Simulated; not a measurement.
Reactions of CH₆BrNOSi (`CO[SiH](N)Br`).

Isolated molecules relaxed with PBE0-D4/def2-TZVP; ΔE leaves out vibrations. CCSD(T)/CBS is the MP2 limit (def2-TZVPP, def2-QZVPP) plus CCSD(T) − MP2 in def2-TZVPP, frozen cores. This one scheme is used for every species, atoms too. DFT in def2-TZVPP. No spin–orbit coupling; open shells (•) take unrestricted orbitals. Spin–orbit coupling would lower the free atoms: a little for C, O, Si; clearly for Br. Bonds to Br are less sure, by a few kJ/mol each and by 10 to 20 or more in all where they break to atoms, as the def2 sets lack core-valence functions. Scalar relativity is left out up to krypton. Each species was taken in one conformer, which may not be the lowest.

```json
{"reaction": "`CO[SiH](N)Br` + H₂O → `N[SiH](O)Br` + CH₃OH", "HF/CBS(def2) (kJ/mol)": "-3", "PBE0-D4 (kJ/mol)": "1", "CCSD(T)/CBS(def2) (kJ/mol)": "4"}
{"reaction": "`CO[SiH](N)Br` + silanol → `CO[SiH](N)O[SiH3]` + HBr", "HF/CBS(def2) (kJ/mol)": "-41", "PBE0-D4 (kJ/mol)": "-22", "CCSD(T)/CBS(def2) (kJ/mol)": "-28"}
{"reaction": "`CO[SiH](N)Br` → Br• + `CO[SiH]N`•", "HF/CBS(def2) (kJ/mol)": "331", "PBE0-D4 (kJ/mol)": "433", "CCSD(T)/CBS(def2) (kJ/mol)": "453"}
{"reaction": "`CO[SiH](N)Br` + CH₃OH → `CO[SiH](Br)OC` + NH₃", "HF/CBS(def2) (kJ/mol)": "-48", "PBE0-D4 (kJ/mol)": "-41", "CCSD(T)/CBS(def2) (kJ/mol)": "-46"}
{"reaction": "`CO[SiH](N)Br` + H–F → `N[SiH](F)Br` + CH₃OH", "HF/CBS(def2) (kJ/mol)": "-50", "PBE0-D4 (kJ/mol)": "-37", "CCSD(T)/CBS(def2) (kJ/mol)": "-35"}
{"reaction": "`CO[SiH](N)Br` + NH₃ → `CO[SiH](N)N` + HBr", "HF/CBS(def2) (kJ/mol)": "35", "PBE0-D4 (kJ/mol)": "42", "CCSD(T)/CBS(def2) (kJ/mol)": "40"}
{"reaction": "`CO[SiH](N)Br` + `N[SiH2]F` → `CO[Si@@H](N)[Si@H](N)F` + HBr", "HF/CBS(def2) (kJ/mol)": "149", "PBE0-D4 (kJ/mol)": "114", "CCSD(T)/CBS(def2) (kJ/mol)": "127"}
{"reaction": "`CO[SiH](N)Br` + HCl → `N[SiH](Cl)Br` + CH₃OH", "HF/CBS(def2) (kJ/mol)": "15", "PBE0-D4 (kJ/mol)": "4", "CCSD(T)/CBS(def2) (kJ/mol)": "11"}
{"reaction": "`CO[SiH](N)Br` → Br• + C• + 6 H• + N• + O• + Si•", "HF/CBS(def2) (kJ/mol)": "2848", "PBE0-D4 (kJ/mol)": "3955", "CCSD(T)/CBS(def2) (kJ/mol)": "3987"}
{"reaction": "`CO[SiH](N)Br` → `CO[Si]Br` + NH₃", "HF/CBS(def2) (kJ/mol)": "201", "PBE0-D4 (kJ/mol)": "195", "CCSD(T)/CBS(def2) (kJ/mol)": "195"}
```

Largest T1 diagnostic: 0.014, for `CO[SiH]N`•.

Wall-clock times of runs on species here (2 to 16 atoms): PBE0-D4/def2-TZVPP single point (18 runs), 0.15 to 15 s each on 2 to 4 threads, plus one NVIDIA H100 GPU for 4 of the runs; CCSD(T)/def2-TZVPP single point (18 runs), 0.25 s to 2 min each on 2 to 4 threads, plus one NVIDIA H100 GPU for 7 of the runs; MP2/def2-QZVPP single point (11 runs), 4.3 to 25 s each on 2 to 4 threads, plus one NVIDIA H100 GPU for 6 of the runs; PBE0-D4/def2-TZVP vibrational analysis (14 runs), 0.8 s to 4 min each on 2 to 4 threads, plus one NVIDIA H100 GPU for one of the runs. They ran on various AMD EPYC, Arm Neoverse and Intel Xeon processors (where recorded). Some hosts and some GPUs were shared, and the program was a development build.
